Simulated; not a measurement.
Consider the ligand exchange at a Mo–O bond: `C[O][Mo](=[S])(=[S])[Cl]` + H–F → `[F][Mo](=[S])(=[S])[Cl]` + CH₃OH.

Isolated molecules relaxed with PBE0-D4/def2-TZVP; ΔE leaves out vibrations. CCSD(T)/CBS adds triple-zeta CCSD(T) − MP2 to the extrapolated MP2 energy (def2 sets, frozen cores). This one scheme is used for every species. DFT in def2-TZVPP. def2 core potentials past Kr. For Mo outer-core shells are correlated without core-valence functions, which leaves a few kJ/mol of doubt a bond. Each species was taken in one conformer, which may not be the lowest.

```tsv
level	ΔE (kcal/mol)
r2SCAN0	-0.1
CCSD(T)/def2-TZVPP	2.5
MP2/def2-QZVPP	4.7
CCSD/CBS(def2)	1.6
```

Q: What does CCSD(T)/CBS give? (Estimate.)

A: the program gave: +2.6 kcal/mol. The listed levels differ from it by -2.7, -0.1, 2.1, -1.0 kcal/mol.

Largest T1 diagnostic among the species: 0.024, so the coupled-cluster value is less sure than usual.

The D4 term adds +2.7 kcal/mol with B3LYP and +1.6 kcal/mol with PBE0; it sums over pairs of atoms, weighted by their polarisabilities, and B3LYP, whose exchange is more repulsive, gets the larger term. From PBE to PBE0 (25 % exact exchange), in def2-TZVPP and without D4, ΔE moves by +0.8 kcal/mol.

CCSD(T)/CBS has its own doubt, a few kJ/mol and more with outer-core shells, so smaller differences from it don't rank the levels.

B3LYP here is the variant with VWN-RPA as its local correlation; programs differ in this.

Wall-clock times of runs on species here (2 to 9 atoms): PBE0-D4/def2-TZVPP single point (4 runs), 0.15 to 3.8 s each on 2 to 4 threads; CCSD(T)/def2-QZVPP single point (2 runs), 0.75 to 87 s each on 2 threads. They ran on AMD EPYC 9R45 or Intel Xeon Platinum 8488C (where recorded). Some hosts were shared, and the program was a development build.
